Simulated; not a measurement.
Ideal-gas functions of CH5BrOSi, SMILES `OC[SiH2]Br` at 600 K and 1 bar, from a frequency run at PBE0-D4/def2-TZVP.

Molar mass 141.04 g/mol, point group C1 (symmetry number 1), electronic degeneracy 1, moments of inertia 79.552, 273.651, 334.342 u Å². Harmonic wavenumbers (cm⁻¹, unscaled): 86, 152, 276, 365, 415, 539, 633, 669, 793, 867, 939, 1081, 1165, 1290, 1389, 1457, 2234, 2255, 3004, 3081, 3818.

Use S(trans) = R[1.5 ln M + 2.5 ln T − 1.1517]; rotational temperatures θ = 24.2544 K / I; S(rot) = R[ln(√π/σ · √(T³/θAθBθC)) + 1.5]; for each mode x = 1.438777 ν̃/T, S = R[x/(eˣ − 1) − ln(1 − e⁻ˣ)] and H = RT x/(eˣ − 1); 1 cm⁻¹ = 0.0119627 kJ/mol; R = 8.31446 J/(mol·K).

Task: By hand: the entropy, in J/(mol·K).

Result: Translation 185.1. Rotation: θ = 0.3049, 0.0886, 0.0725 K, giving 122.9. Vibration, mode by mode: 21.46, 16.75, 11.90, 9.68, 8.69, 6.74, 5.60, 5.22, 4.12, 3.58, 3.13, 2.39, 2.04, 1.61, 1.33, 1.17, 0.25, 0.24, 0.05, 0.04, 0.01, in all 106.0. Electronic 0.0. Sum 414.0 J/(mol·K).

Task: By hand: H − E and G − E in kJ/mol, counted from the electronic energy.

Result: Zero-point energy ½ × 26508 × 0.0119627 = 158.6; thermal vibration 33.4; translation, rotation and pV give 4 RT = 20.0. H − E = 212.0 kJ/mol, and G − E = 212.0 − 600 × 414.0/1000 = -36.4 kJ/mol.

Vibration gives 26 % of the entropy, 21.5 J/(mol·K) of it from the mode under 150 cm⁻¹: soft modes count most, and the harmonic formula is weakest for them. The sum counts one conformer and one mirror image; others add a mixing term.

Wall-clock times of runs on this molecule (9 atoms): PBE0-D4/def2-TZVP relaxation, 24 s; PBE0-D4/def2-TZVP vibrational analysis, 97 s. They ran on 4 threads of Arm Neoverse V1 (where recorded). Some hosts were shared, and the program was a development build.
